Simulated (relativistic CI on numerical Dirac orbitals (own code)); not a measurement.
**U: q coefficients**

Calculated at this level of theory: Dirac-Coulomb-Breit CI, orbitals from a KLI potential per configuration, valence Slater integrals scaled by 0.85, P86 correlation energy added to each configuration, derivatives by finite differences, QED left out (own radial code, finite nucleus).

CI space (outside the closed core [Rn] 7s2): 5f³6d, 5f²6d², 5f³8s, 5f²8s², 5f6d8s². Levels of other configurations are missing.

With x = (α/α₀)² − 1 an excitation energy changes as ω = ω₀ + qx; K = 2q/ω₀ is the relative enhancement. Terms are leading LS components, so labels can repeat.

Lowest level 5f³6d ⁵L°6.

| Level | ω₀ (cm⁻¹) | q (cm⁻¹) | K |
| --- | --- | --- | --- |
| 5f³6d ⁵K°5 | 1149.1 | 886.8 | 1.54 |
| 5f³6d ⁵L°7 | 3513.8 | 2054 | 1.17 |
| 5f³6d ⁵K°6 | 4312.3 | 2661 | 1.23 |
| 5f³6d ⁵H°3 | 6088.9 | 141.8 | 0.0466 |
| 5f³6d ³I°5 | 6896.1 | 1625 | 0.471 |
| 5f³6d ⁵L°8 | 7154.9 | 4324 | 1.21 |
| 5f³6d ⁵K°7 | 7353.8 | 4271 | 1.16 |
| 5f²6d² ⁵L6 | 7506.0 | -48720 | -13 |
| 5f³6d ³K°6 | 7584.1 | 1416 | 0.373 |
| 5f³6d ⁵H°4 | 7632.9 | 1337 | 0.35 |
| 5f³6d ³P°0 | 8343.9 | -2051 | -0.492 |
| 5f³6d ⁵I°4 | 8385.6 | 3508 | 0.837 |
| 5f³6d ⁵G°2 | 9247.2 | 1401 | 0.303 |

For a near-neutral ion this model can misplace configurations by up to about 10,000 cm⁻¹ (more where the count of f electrons changes) and terms by 10 to 25 % of their spread. Rates follow the energies as ν³ (E1, M1) or ν⁵ (E2), so they and the lifetimes can be off by large factors. The fine structure of a lone outer electron comes out too small, for d and f at times inverted, and misplaced configurations move strength between like terms.
